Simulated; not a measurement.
Results of a calculation; reference values are marked as such.
Polarisability of neutral actinium, [Rn] 6d1 7s2, at imaginary frequency. Code: a radial shooting solver on a logarithmic mesh with Libxc functionals. Model: scalar-relativistic Kohn-Sham, LDA (Slater exchange, Perdew-Wang correlation), spin-unpolarised, spherical densities, finite nucleus; Fermi nuclear charge, rms radius 5.6697 fm. Response by self-consistent Sternheimer equations with the Hartree and adiabatic LDA kernel, the relativistic mass of each level held fixed and spin-orbit coupling left out.

| w (hartree) | alpha1(iw) (bohr^3) |
|---|---|
| 0.00266 | 185.4 |
| 0.0143 | 181.5 |
| 0.0360 | 165.5 |
| 0.0697 | 135.8 |
| 0.118 | 98.38 |
| 0.186 | 64.19 |
| 0.280 | 39.93 |
| 0.413 | 24.77 |
| 0.605 | 15.46 |
| 0.892 | 9.469 |
| 1.35 | 5.490 |
| 2.12 | 2.924 |
| 3.59 | 1.373 |
| 6.94 | 0.5007 |
| 17.5 | 0.1128 |

Static values: alpha1 = 185.6 bohr^3 (27.50 angstrom^3; uncoupled 381.5). C6 = 3388, triple-dipole C9 = 433300 atomic units. One-pole (London) frequency 4 C6 / (3 alpha1^2) = 0.131 hartree, against 0.087 for minus the highest occupied eigenvalue. Recommended static value: 203 bohr^3 (Schwerdtfeger and Nagle, 2023 table).

Beside tabulated values, note that spin-unpolarised runs miss the spin-polarisation part of the exchange energy of open shells.

Cost: the calculation behind this took 1 s of wall time on one thread (processor not recorded).
